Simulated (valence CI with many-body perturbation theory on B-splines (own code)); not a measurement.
Values are calculated unless marked as measured or tabulated.
**Sensitivity of CI+MBPT for Fm⁹⁴⁺**

Method: valence CI with perturbative core correlation (CI+MBPT): four valence electrons over a frozen Dirac-Fock core [He], a basis of 6 s, 6 p, 5 d, 3 f, 1 g functions for each j, with the one-electron correlation potential Σ1 (screened to all orders), the two-electron term Σ2, the three-electron term Σ3, Breit, model QED; selected single and double excitations, second order for the rest, scaled by the run's own slope (own B-spline code, finite nucleus).

No measured spectrum was set against this ion. As an estimate, large intervals hold to a few tenths of a per cent, small ones and those within an open d or f shell to about a per cent.

The reference run has the lowest level (2s^2 2p1/2^2) J=0 and an ionisation energy of 38436.4 eV. Its largest variational space holds 7292 state functions.

Levels are named by their leading jj configuration (3d3/2^4 stands for four electrons in 3d with j = 3/2), which in mixed levels can hold well under half, so a name can repeat and another be missing. Letters in brackets count levels of one name in rising energy.

Changed runs:
A. Davidson tolerance 2e-05 → 0.001
B. Davidson tolerance 2e-05 → 0.0003
C. Breit term on → off; QED terms on → off
D. Davidson iteration limit 60 → 3 (bad on purpose)

Excitation energies of the reference run in × 10³ cm⁻¹, and shifts in cm⁻¹:

```csv
Level,Reference,A,B,C,D
(2s^2 2p1/2 2p3/2) J=1,49033,0,0,+650225,0
(2s^2 2p1/2 2p3/2) J=2,49148,0,0,+819893,0
(2s 2p1/2^2 2p3/2) J=2,53132,0,0,+728840,0
(2s 2p1/2^2 2p3/2) J=1,54234,0,0,+643213,0
(2s^2 2p3/2^2) J=2,98755,0,0,+1309998,0
(2s^2 2p3/2^2) J=0,99561,0,0,+1119688,0
(2s 2p1/2 2p3/2^2) J=2 [a],101914,0,0,+1308397,0
(2s 2p1/2 2p3/2^2) J=3,102270,0,0,+1594566,0
(2s 2p1/2 2p3/2^2) J=0,103231,0,0,+1144103,0
(2s 2p1/2 2p3/2^2) J=1 [a],103500,0,0,+1277723,0
(2s 2p1/2 2p3/2^2) J=2 [b],103514,0,0,+1430984,0
(2s 2p1/2 2p3/2^2) J=1 [b],103576,0,0,+1276979,0
Ionisation energy (eV),38436.4,0,0,+135.3,0
```

No effect on these energies: A, B.

Run D: The Davidson iterations stopped at their limit.

Cost: 3 timed runs behind this needed 5.6 to 6.3 s of wall time each, on one thread of Arm Neoverse V1. The hosts were shared with other jobs, which can slow a run.
